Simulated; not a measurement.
`OBC(F)[SiH3]` + H₂Te → `FC([SiH3])[TeH]` + `BO`  (substitution at a C–B bond)

Computed with an electronic-structure code on PBE0-D4/def2-TZVP structures; ΔE is electronic, products minus reactants. CCSD(T)/CBS adds triple-zeta CCSD(T) − MP2 to the extrapolated MP2 energy (def2 sets, frozen cores). This one scheme is used for every species. DFT in def2-TZVPP. def2 core potentials past Kr. For Te outer-core shells are correlated without core-valence functions, which leaves a few kJ/mol of doubt a bond. One conformer a species, not always the lowest.

```json
{"species": "`OBC(F)[SiH3]`", "r2SCAN energy (Eh)": "-531.11835"}
{"species": "H₂Te", "r2SCAN energy (Eh)": "-269.31348"}
{"species": "`FC([SiH3])[TeH]`", "r2SCAN energy (Eh)": "-698.52249"}
{"species": "`BO`", "r2SCAN energy (Eh)": "-101.89093"}
```

Task: Work out ΔE.

Result: ΔE = (-698.52249) + (-101.89093) − (-531.11835) − (-269.31348) = 0.01841 Eh = +48.3 kJ/mol. CCSD(T)/CBS gives +38.4 kJ/mol.

Largest T1 diagnostic among the species: 0.014.

From PBE to PBE0 (25 % exact exchange), in def2-TZVPP and without D4, ΔE moves by +5.9 kJ/mol. The D4 term adds −4.2 kJ/mol with B3LYP and −2.0 kJ/mol with PBE0; it sums over pairs of atoms, weighted by their polarisabilities, and B3LYP, whose exchange is more repulsive, gets the larger term. In def2-TZVPP, CCSD(T) changes the Hartree–Fock value by −14.5 kJ/mol (the triples alone add −4.2 kJ/mol) and MP2 changes it by −21.8 kJ/mol.

B3LYP here is the variant with VWN-RPA as its local correlation; programs differ in this.

Wall-clock times of runs on species here (3 to 11 atoms): PBE0-D4/def2-TZVPP single point (4 runs), 0.25 to 3.7 s each; PBE0-D4/def2-TZVP vibrational analysis (3 runs), 1.5 s to 2.8 min each; PBE0-D4/def2-TZVP relaxation (4 runs), 1.4 to 29 s each; CCSD(T)/def2-TZVPP single point (4 runs), 0.75 s to 2.9 min each. They ran on 2 to 4 threads of Arm Neoverse V2 or virtual AMD Turin (where recorded). Some hosts were shared with other jobs. The program was a development build.
